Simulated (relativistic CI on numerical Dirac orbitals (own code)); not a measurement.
# Crystal-field levels of Fm²⁺, 5f12

Calculated by Dirac-Coulomb-Breit CI, separate exchange-only KLI orbitals for each configuration, model QED (radiative potential, 1s self-energy scaled to tabulated hydrogen-like ionisation energies), valence Slater integrals scaled by 0.7, one configuration in a parametric crystal field (own radial code).

Field parameters in Wybourne normalisation. The field is a parameter set, without covalency.

S is read from ⟨S²⟩ = S(S + 1).

Levels (cm⁻¹, degeneracy): 0 (1), 52 (2), 134 (1), 275 (1), 289 (2), 329 (1), 366 (1), 398 (1), 402 (1), 498 (2), 2802 (1), 2933 (2).

Q: Which field gives this pattern?
A. D4h, B20 = -1640, B40 = -1880, B44 = 110, B60 = -20, B64 = 660 cm⁻¹
B. D4h, B20 = -1140, B40 = 2800, B44 = 540, B60 = 950, B64 = 60 cm⁻¹
C. D4h, B20 = 590, B40 = -410, B44 = -660, B60 = 630, B64 = -400 cm⁻¹

A: C. D4h, B20 = 590, B40 = -410, B44 = -660, B60 = 630, B64 = -400 cm⁻¹, ground level with S = 0.98.
